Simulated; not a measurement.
All-electron atom: Og in [Rn] 5f14 6d10 7s2 7p6 (a chosen configuration; the ground configuration is not known). Calculated with a radial shooting solver on a logarithmic mesh with Libxc functionals: scalar-relativistic Kohn-Sham, Wu-Cohen GGA, spin-unpolarised, spherical densities, finite nucleus; Fermi nuclear charge, rms radius 6.14 fm (estimated from 0.836 A^(1/3) + 0.57 fm).

Local quantities along the radius. ELF = 1/(1 + alpha^2) is the electron localisation function; alpha = (tau - tau_W)/tau_unif compares the Pauli kinetic energy density with that of the uniform gas. tau is taken from the large components.

```
   r/bohr * ELF (the largest magnitude, 1, reaches the edge; | marks zero)
0.0004264 |                                                      *
0.0005003 |                                                      *
0.0005825 |                                                      *
0.0006835 |                                                      *
0.0008021 |                                                      *
0.0009338 |                                                      *
 0.001096 |                                                      *
 0.001286 |                                                      *
 0.001509 |                                                      *
 0.001757 |                                                      *
 0.002062 |                                                      *
 0.002419 |                                                      *
 0.002817 |                                                      *
 0.003305 |                                                     *
 0.003879 |                                                     *
 0.004516 |                                                    *
 0.005299 |                                                  *
 0.006219 |                                              *
 0.007298 |                                      *
 0.008496 |                             *
  0.00997 |                     *
   0.0117 |                 *
  0.01362 |                  *
  0.01598 |                        *
  0.01876 |                               *
  0.02184 |                                      *
  0.02562 |                                         *
  0.03007 |                                        *
  0.03529 |                                  *
  0.04108 |                          *
  0.04821 |                   *
  0.05657 |                    *
  0.06586 |                           *
  0.07729 |                                   *
   0.0907 |                                     *
   0.1056 |                               *
   0.1239 |                     *
   0.1454 |                   *
   0.1706 |                            *
   0.1986 |                                    *
   0.2331 |                                    *
   0.2736 |                           *
   0.3185 |                *
   0.3737 |                    *
   0.4386 |                                *
   0.5106 |                                  *
   0.5992 |                             *
   0.7031 |                        *
   0.8251 |                        *
   0.9606 |                            *
    1.127 |                              *
    1.323 |                           *
     1.54 |                        *
    1.807 |                        *
    2.121 |                            *
    2.469 |                                *
    2.897 |                                   *
      3.4 |                                 *
     3.99 |                           *
    4.645 |                *
    5.451 |      *
    6.397 | *
    7.447 *
    8.739 *
```

On this mesh the ELF has minima near r = 0.012, 0.048, 0.15, 0.32, 0.70, 1.8 bohr, which separate the shells, and maxima near 0.026 (0.76), 0.091 (0.69), 0.23 (0.68), 0.51 (0.64), 1.1 (0.56), 2.9 (0.65).

Timing: the calculation behind this took 0.21 s of wall time on one thread of Arm Neoverse V2. The host was shared, so the time is rough.
